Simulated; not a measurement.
Excited configurations of Th III: one electron is placed in a higher orbital outside [Rn] 5f1. The ground configuration is [Rn] 5f1 6d1. Method: Dirac Kohn-Sham, PBEsol, spin-unpolarised, spherical densities, point nucleus; open shells fill j = l - 1/2 first; computed with a radial shooting solver on a logarithmic mesh with Libxc functionals. Excitation = E - E(ground); binding = E(ion) - E, where the ion is the core of charge +3; n* = 3/sqrt(2 binding) in atomic units, and the quantum defect is n - n*.

| outer orbital | excitation (eV) | binding (eV) | n* | quantum defect | eigenvalue (eV) |
|---|---|---|---|---|---|
| 6f5/2 | 10.300 | 7.513 | 4.037 | 1.963 | -6.034 |
| 7s1/2 | -0.071 | 17.884 | 2.617 | 4.383 | -15.041 |
| 7p1/2 | 3.665 | 14.148 | 2.942 | 4.058 | -11.814 |
| 7d3/2 | 9.036 | 8.777 | 3.735 | 3.265 | -7.339 |
| 7f5/2 | 12.814 | 4.999 | 4.949 | 2.051 | -4.148 |

The Delta-SCF ionisation energy is 17.813 eV (NIST Atomic Spectra Database: 18.32 eV, semi-empirical). Self-interaction in the functional shifts the binding energies and quantum defects, so they are the method's values and not measured ones. Spin polarisation and multiplet splitting are left out, so open shells lie too high by an amount that depends on their filling. A negative excitation energy means that this level of theory puts the configuration below the NIST ground configuration.

Beside tabulated values, note that spin-unpolarised runs miss the spin-polarisation part of the exchange energy of open shells.

Run times: 7 timed runs behind this took 0.23 to 0.26 s of wall time each (median 0.25 s), on one thread (processor not recorded).
